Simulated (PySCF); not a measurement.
I2In (SMILES [I][In+][I]), charge +1, singlet, at a GFN2-xTB geometry (such geometries of metal compounds can be far from the true shape) (core potentials on I, In).

Input for PySCF:
```python
from pyscf import gto, scf

mol = gto.M(
    atom='''
In    0.000000    0.000000    0.000000
I    -0.000000   -0.000000   -2.718546
I     0.000000    0.000000    2.718546
''',
    basis='def2-svp',
    ecp={'I': 'def2-svp', 'In': 'def2-svp'},
    charge=1,
    spin=0,
    verbose=4,
)

mf = scf.RHF(mol)
mf.kernel()
mf.analyze()
```

### Question
Predict the nuclear repulsion energy from HF/def2-SVP run with PySCF.

### Answer
265.2168 Eh

### Question
Estimate the HOMO-LUMO gap that HF/def2-SVP returns for this input.

### Answer
8.97 eV

### Question
What is the computed total energy (HF/def2-SVP)?

### Answer
-782.3570 Eh

### Question
Give the HOMO energy at the level HF/def2-SVP.

### Answer
-15.19 eV

### Question
Predict the number of basis functions from HF/def2-SVP.

### Answer
78
